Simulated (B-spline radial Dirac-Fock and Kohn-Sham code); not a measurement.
## Radiative decay of the 2p3/2 hole in Cf⁷⁺

System: the Cf⁷⁺ ion, [Rn] 5f5.

These are calculated numbers from an atomic code on a B-spline grid; the model is independent-particle radiative and Coulomb Auger rates from relativistic LDA hole-state orbitals, with Dirac-Fock energies.

```
 line  multipole  energy (eV)  rate (s⁻¹)  share (%)
   Lℓ         E1      13135.2    3.61e+14       4.94
L3-M2         E2      13549.5    4.79e+12     0.0655
L3-M3         E2      14777.6    4.40e+12     0.0602
  Lα2         E1      15417.9    5.51e+14       7.54
  Lα1         E1      15654.6    4.84e+15       66.1
  Lβ6         E1      18083.5    9.36e+13       1.28
 Lβ15         E1      18908.9    1.13e+14       1.55
  Lβ2         E1      18968.8    1.05e+15       14.3
L3-N6         E2      19366.9    1.87e+12     0.0255
L3-N7         E2      19382.7    1.02e+13      0.140
  Lβ7         E1      19485.5    2.56e+13      0.350
L3-O4         E1      19771.5    2.45e+13      0.335
  Lβ5         E1      19784.5    2.28e+14       3.12
L3-P1         E1      19864.5    6.21e+12     0.0850
```

The listed lines hold 99.9 % of the radiative rate. The radiative width is 4.81 eV in the length form and 4.89 eV in the velocity form; the two differ because the transition energies are not eigenvalue differences of the potential that gave the orbitals.
